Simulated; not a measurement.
Values are calculated unless marked as measured or tabulated.
Task: Species: Md LXII. Configuration: [Kr] 4d4. Level of theory: scalar-relativistic Kohn-Sham, SCAN, spin-polarised, spherical densities, finite nucleus; open shells are filled with parallel spins first (spin-orbit coupling, left out, can overturn this in heavy ions); meta-GGA in the generalised Kohn-Sham scheme; Fermi nuclear charge, rms radius 5.89 fm (estimated from 0.836 A^(1/3) + 0.57 fm) (a radial shooting solver on a logarithmic mesh with Libxc functionals). Some entries of the table are withheld. Estimate them.

| orbital | occ. | eigenvalue (hartree) | <r> (bohr) |
|---|---|---|---|
| 1s up | 1 | -5509.386 | 0.01181 |
| 1s down | 1 | -5509.370 | 0.01181 |
| 2s up | 1 | -1175.682 | 0.04945 |
| 2s down | 1 | -1175.468 | 0.04945 |
| 2p up | 3 | -966.4658 | 0.04746 |
| 2p down | 3 | -966.2476 | 0.04746 |
| 3s up | 1 | -398.5623 | 0.1267 |
| 3s down | 1 | -398.4235 | 0.1267 |
| 3p up | 3 | -340.9311 | 0.1325 |
| 3p down | 3 | -340.7696 | 0.1324 |
| 3d up | 5 | (1) | 0.1208 |
| 3d down | 5 | (2) | 0.1208 |
| 4s up | 1 | -185.8346 | 0.2553 |
| 4s down | 1 | -184.9583 | 0.2554 |
| 4p up | 3 | -164.8720 | 0.2712 |
| 4p down | 3 | -164.0187 | 0.2715 |
| 4d up | 4 | -148.1562 | 0.2697 |

Result: 
(1) 3d up eigenvalue (hartree): -299.2155
(2) 3d down eigenvalue (hartree): -298.9635

The run behind this took 0.19 s (wall time) on one thread (processor not recorded).
